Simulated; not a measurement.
Reactions of `[PH2][SnH2][SH]`.

Gas-phase electronic energies from the program, PBE0-D4/def2-TZVP geometries. CCSD(T)/CBS is the MP2 limit (def2-TZVPP, def2-QZVPP) plus CCSD(T) − MP2 in def2-TZVPP, frozen cores. This one scheme is used for every species, atoms too. DFT in def2-TZVPP. No spin–orbit coupling; open shells (•) take unrestricted orbitals. Spin–orbit coupling would lower the free atoms: a little for S; strongly for Sn. def2 core potentials past Kr. For Ge, Se, Sn outer-core shells are correlated without core-valence functions, so the limit isn't a true one: a few kJ/mol of doubt a bond, and 10 to 20 or more in all where bonds break to atoms. Scalar relativity is left out up to krypton. Each species was taken in one conformer, which may not be the lowest.

```
                                                                         reaction  PBE0-D4 (eV)  PBE-D4 (eV)  HF/CBS(def2) (eV)
                                `[PH2][SnH2][SH]` + `OCS` → `OCSP` + `[SH][SnH3]`          0.21         0.18               0.25
                               `[PH2][SnH2][SH]` + CH₃OH → `C[O][SnH2][SH]` + PH₃          0.33         0.29               0.14
                                 `[PH2][SnH2][SH]` + H₂S → `[SH][SnH2][SH]` + PH₃         -0.23        -0.22              -0.34
                                      `[PH2][SnH2][SH]` + H₂ → `[SH][SnH3]` + PH₃          0.23         0.29              -0.09
`[PH2][SnH2][SH]` + `C[SiH2][GeH2][SH]` → `C[SiH2][GeH2][PH2]` + `[SH][SnH2][SH]`         -0.03        -0.03              -0.03
                                  `[PH2][SnH2][SH]` + H–F → `[F][SnH2][SH]` + PH₃         -0.13        -0.18              -0.48
                                         `[PH2][SnH2][SH]` → 5 H• + P• + S• + Sn•         20.71        20.92              14.32
                               `[PH2][SnH2][SH]` + H₂Se → `[SH][SnH2][SeH]` + PH₃         -0.41        -0.40              -0.54
                                `[PH2][SnH2][SH]` + `NCS` → `NCSP` + `[SH][SnH3]`          0.11         0.08               0.16
                          `[PH2][SnH2][SH]` + `OB(F)F` → `FB(F)OP` + `[SH][SnH3]`          0.80         0.81               0.46
```

Problem. Give the CCSD(T)/CBS values in the same order. (Estimate.)

Solution. The calculation gave: 0.27, 0.21, -0.25, 0.25, -0.04, -0.18, 21.09, -0.45, 0.18, 0.77 eV.

Largest T1 diagnostic: 0.013, for `[F][SnH2][SH]`.

Wall times of runs on species here (2 to 13 atoms): PBE-D4/def2-TZVPP single point (20 runs), 0.1 to 11 s each on 2 to 4 threads; CCSD(T)/def2-QZVPP single point (8 runs), 0.15 to 87 s each on 2 to 4 threads, plus one NVIDIA H100 GPU for one of the runs; MP2/def2-QZVPP single point (12 runs), 4.1 s to 2 min each on 2 to 4 threads, plus one NVIDIA H100 GPU for one of the runs; PBE0-D4/def2-TZVP vibrational analysis (17 runs), 0.15 s to 4.5 min each on 2 to 4 threads. They ran on various AMD EPYC, Arm Neoverse and Intel Xeon processors (where recorded). Some hosts and some GPUs were shared, so the times are rough. The program was a development build.
